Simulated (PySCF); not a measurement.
Ga(H)2(OH)(MeCN) (C2H6GaNO), SMILES CC#N.[OH][GaH2] (of its parts, which are bonded in the computed structure), neutral, multiplicity 1.

The structure is a stationary point at PBE-D3(BJ)/def2-SVP. The structure was generated by enumeration; whether it is a known compound was not checked.

Two levels are set side by side: PBE/def2-TZVP (PySCF) and CAM-B3LYP/def2-TZVP (PySCF). Same geometry, gas phase. Differences are taken from unrounded values.

| quantity | PBE |
|---|---|
| orbital gap (eV) | 4.14 |
| highest occupied level (eV) | -5.82 |
| lowest empty level (eV) | -1.68 |
| dipole moment (D) | 7.37 |
| mean polarisability (bohr³) | 68.1 |

Problem. These are the PBE values. What does CAM-B3LYP give? (The exact figures need the calculation; the answer reports its results.)

Solution. 
```csv
quantity,CAM-B3LYP,PBE minus CAM-B3LYP
orbital gap (eV),9.31,-5.17
highest occupied level (eV),-8.77,2.95
lowest empty level (eV),0.54,-2.22
dipole moment (D),7.65,-0.28
mean polarisability (bohr³),63.1,5.0
```

Without exact exchange PBE keeps part of each electron's self-repulsion, which lifts occupied levels and narrows the gap. Loosely held outer electrons make PBE densities more polarisable. Differences between two approximate levels are no errors against the true value.

Rough cost on one machine, each run with all the roots and properties that it gave: CAM-B3LYP against PBE within a factor of 2.
